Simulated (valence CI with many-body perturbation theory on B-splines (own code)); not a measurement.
**Ac⁸³⁺: electric-dipole lines**

Method: configuration interaction combined with many-body perturbation theory (CI+MBPT): four valence electrons over a frozen Dirac-Fock core [He], a basis of 11 s, 11 p, 9 d, 7 f, 5 g, 2 h, 1 i functions for each j, with the one-electron correlation potential Σ1 (screened to all orders), the two-electron term Σ2, the three-electron term Σ3, Breit, model QED; selected single and double excitations, second order for the rest (own B-spline code, finite nucleus).

No measured spectrum was set against this ion. As an estimate, large intervals hold to a few tenths of a per cent, small ones and those within an open d or f shell to about a per cent. Among the levels kept, up to 290 cm⁻¹ of a level comes from second order outside the variational space, and about a tenth of that is noise between levels of different J, which matters for small intervals.

Lines 201 to 249 of 249 in falling wavelength, among levels below 172760 × 10³ cm⁻¹, chosen from the strongest by gf and those to the six lowest levels. Wavelengths and rates use the calculated energies. Electric multipoles are in the length gauge, E1 and E2 with the static RPA response of the core. Weak lines are less certain than strong ones. Lines between different terms over intervals too small for the method are left out, as are lines whose strength nearly cancels. The highest levels of a list are the least certain.

Levels are named by their leading jj configuration (3d3/2^4 stands for four electrons in 3d with j = 3/2), which in mixed levels can hold well under half, so a name can repeat and another be missing. Letters in brackets count levels of one name in rising energy.

```
λ vac (nm)                           Upper                   Lower   A (s⁻¹)  S (a.u.) with core polarisation  S without
   0.07305          (2s^2 2p3/2 3p3/2) J=1  (2s 2p1/2^2 2p3/2) J=1  8.11e+12                         4.68e-06   4.67e-06
   0.07299  (2s 2p1/2 2p3/2 3p1/2) J=1 [c]  (2s^2 2p1/2 2p3/2) J=1  1.19e+14                         6.82e-05   6.82e-05
   0.07288          (2s^2 2p3/2 3p3/2) J=2  (2s 2p1/2^2 2p3/2) J=1  5.21e+12                         4.98e-06   4.97e-06
   0.07273          (2s^2 2p3/2 3p3/2) J=0  (2s 2p1/2^2 2p3/2) J=1  9.25e+12                         1.76e-06   1.75e-06
   0.07257          (2s^2 2p3/2 3p3/2) J=3  (2s 2p1/2^2 2p3/2) J=2  8.94e+12                         1.18e-05   1.18e-05
   0.07240          (2s^2 2p3/2 3p3/2) J=2  (2s 2p1/2^2 2p3/2) J=2  4.66e+12                         4.36e-06   4.36e-06
   0.07206          (2p1/2^2 2p3/2 3s) J=2  (2s^2 2p1/2 2p3/2) J=1  1.93e+12                         1.78e-06   1.78e-06
   0.07143  (2s 2p1/2 2p3/2 3d3/2) J=2 [a]  (2s 2p1/2^2 2p3/2) J=1  2.62e+13                         2.36e-05   2.36e-05
   0.07141  (2s 2p1/2 2p3/2 3d3/2) J=1 [a]  (2s 2p1/2^2 2p3/2) J=1  8.48e+12                         4.57e-06   4.57e-06
   0.07139      (2s 2p1/2 2p3/2 3d3/2) J=0  (2s 2p1/2^2 2p3/2) J=1  1.24e+13                         2.23e-06   2.23e-06
   0.07112  (2s 2p1/2 2p3/2 3d3/2) J=1 [b]  (2s 2p1/2^2 2p3/2) J=1  5.34e+12                         2.84e-06   2.85e-06
   0.07097  (2s 2p1/2 2p3/2 3d3/2) J=2 [a]  (2s 2p1/2^2 2p3/2) J=2  6.68e+14                         5.89e-04   5.89e-04
   0.07095  (2s 2p1/2 2p3/2 3d3/2) J=1 [a]  (2s 2p1/2^2 2p3/2) J=2  2.35e+14                         1.24e-04   1.25e-04
   0.07092  (2s 2p1/2 2p3/2 3d3/2) J=3 [a]  (2s 2p1/2^2 2p3/2) J=2  8.47e+14                         1.04e-03   1.04e-03
   0.07075  (2s 2p1/2 2p3/2 3d3/2) J=3 [b]  (2s 2p1/2^2 2p3/2) J=2  3.52e+15                         4.30e-03   4.31e-03
   0.07071  (2s 2p1/2 2p3/2 3d3/2) J=2 [b]  (2s 2p1/2^2 2p3/2) J=2  3.69e+15                         3.22e-03   3.22e-03
   0.07066  (2s 2p1/2 2p3/2 3d3/2) J=1 [b]  (2s 2p1/2^2 2p3/2) J=2  4.07e+15                         2.13e-03   2.13e-03
   0.07063          (2s^2 2p1/2 3d3/2) J=1      (2s^2 2p1/2^2) J=0  4.47e+15                         2.33e-03   2.33e-03
   0.07045          (2s^2 2p3/2 3d3/2) J=2  (2s^2 2p1/2 2p3/2) J=2  1.71e+15                         1.47e-03   1.47e-03
   0.07042          (2s^2 2p3/2 3d3/2) J=3  (2s^2 2p1/2 2p3/2) J=2  3.33e+15                         4.02e-03   4.02e-03
   0.07040  (2s 2p1/2 2p3/2 3d3/2) J=3 [c]  (2s 2p1/2^2 2p3/2) J=2  5.60e+13                         6.75e-05   6.75e-05
   0.07039          (2s^2 2p3/2 3d3/2) J=1  (2s^2 2p1/2 2p3/2) J=2  5.80e+14                         2.99e-04   3.00e-04
   0.07038          (2s^2 2p3/2 3d3/2) J=2  (2s^2 2p1/2 2p3/2) J=1  1.69e+15                         1.45e-03   1.45e-03
   0.07032          (2s^2 2p3/2 3d3/2) J=1  (2s^2 2p1/2 2p3/2) J=1  2.82e+15                         1.45e-03   1.45e-03
   0.07029          (2s^2 2p3/2 3d3/2) J=0  (2s^2 2p1/2 2p3/2) J=1  3.42e+15                         5.86e-04   5.86e-04
   0.06979  (2s 2p1/2 2p3/2 3p3/2) J=3 [a]  (2s^2 2p1/2 2p3/2) J=2  5.37e+13                         6.30e-05   6.30e-05
   0.06967  (2s 2p1/2 2p3/2 3p3/2) J=1 [a]  (2s^2 2p1/2 2p3/2) J=1  6.29e+14                         3.15e-04   3.15e-04
   0.06966  (2s 2p1/2 2p3/2 3p3/2) J=2 [a]  (2s^2 2p1/2 2p3/2) J=2  1.17e+14                         9.79e-05   9.78e-05
   0.06960  (2s 2p1/2 2p3/2 3p3/2) J=2 [a]  (2s^2 2p1/2 2p3/2) J=1  4.40e+14                         3.66e-04   3.66e-04
   0.06955  (2s 2p1/2 2p3/2 3p3/2) J=2 [b]  (2s^2 2p1/2 2p3/2) J=2  4.34e+14                         3.60e-04   3.60e-04
   0.06952  (2s 2p1/2 2p3/2 3p3/2) J=0 [a]  (2s^2 2p1/2 2p3/2) J=1  9.80e+14                         1.63e-04   1.62e-04
   0.06950  (2s 2p1/2 2p3/2 3p3/2) J=3 [b]  (2s^2 2p1/2 2p3/2) J=2  5.27e+14                         6.11e-04   6.10e-04
   0.06949          (2s 2p1/2^2 3p3/2) J=1      (2s^2 2p1/2^2) J=0  9.87e+14                         4.90e-04   4.90e-04
   0.06949  (2s 2p1/2 2p3/2 3p3/2) J=2 [b]  (2s^2 2p1/2 2p3/2) J=1  1.03e+14                         8.50e-05   8.49e-05
   0.06948  (2s 2p1/2 2p3/2 3p3/2) J=1 [b]  (2s^2 2p1/2 2p3/2) J=2  1.02e+15                         5.04e-04   5.04e-04
   0.06947          (2s^2 2p3/2 3d5/2) J=2  (2s^2 2p1/2 2p3/2) J=2  7.40e+13                         6.12e-05   6.12e-05
   0.06941  (2s 2p1/2 2p3/2 3p3/2) J=1 [b]  (2s^2 2p1/2 2p3/2) J=1  2.13e+13                         1.06e-05   1.05e-05
   0.06940          (2s^2 2p3/2 3d5/2) J=2  (2s^2 2p1/2 2p3/2) J=1  1.33e+13                         1.09e-05   1.09e-05
   0.06940          (2s^2 2p3/2 3d5/2) J=3  (2s^2 2p1/2 2p3/2) J=2  5.72e+13                         6.61e-05   6.60e-05
   0.06933          (2s^2 2p3/2 3d5/2) J=1  (2s^2 2p1/2 2p3/2) J=2  1.24e+13                         6.10e-06   6.10e-06
   0.06920  (2s 2p1/2 2p3/2 3p3/2) J=2 [c]  (2s^2 2p1/2 2p3/2) J=2  7.62e+13                         6.23e-05   6.23e-05
   0.06919  (2s 2p1/2 2p3/2 3p3/2) J=3 [c]  (2s^2 2p1/2 2p3/2) J=2  3.91e+14                         4.48e-04   4.47e-04
   0.06914  (2s 2p1/2 2p3/2 3p3/2) J=2 [c]  (2s^2 2p1/2 2p3/2) J=1  5.00e+14                         4.08e-04   4.08e-04
   0.06911  (2s 2p1/2 2p3/2 3p3/2) J=2 [d]  (2s^2 2p1/2 2p3/2) J=2  3.70e+14                         3.01e-04   3.01e-04
   0.06910  (2s 2p1/2 2p3/2 3p3/2) J=1 [c]  (2s^2 2p1/2 2p3/2) J=2  9.14e+13                         4.46e-05   4.46e-05
   0.06906  (2s 2p1/2 2p3/2 3p3/2) J=0 [b]  (2s^2 2p1/2 2p3/2) J=1  1.07e+13                         1.75e-06   1.74e-06
   0.06904  (2s 2p1/2 2p3/2 3p3/2) J=2 [d]  (2s^2 2p1/2 2p3/2) J=1  2.05e+13                         1.66e-05   1.66e-05
   0.06903  (2s 2p1/2 2p3/2 3p3/2) J=1 [c]  (2s^2 2p1/2 2p3/2) J=1  3.59e+14                         1.75e-04   1.75e-04
   0.06900  (2s 2p1/2 2p3/2 3p3/2) J=1 [d]  (2s^2 2p1/2 2p3/2) J=1  1.64e+13                         7.97e-06   7.96e-06
```

Cost: the run behind this needed 3.2 min on one thread of Arm Neoverse V2. The host was shared with other jobs.
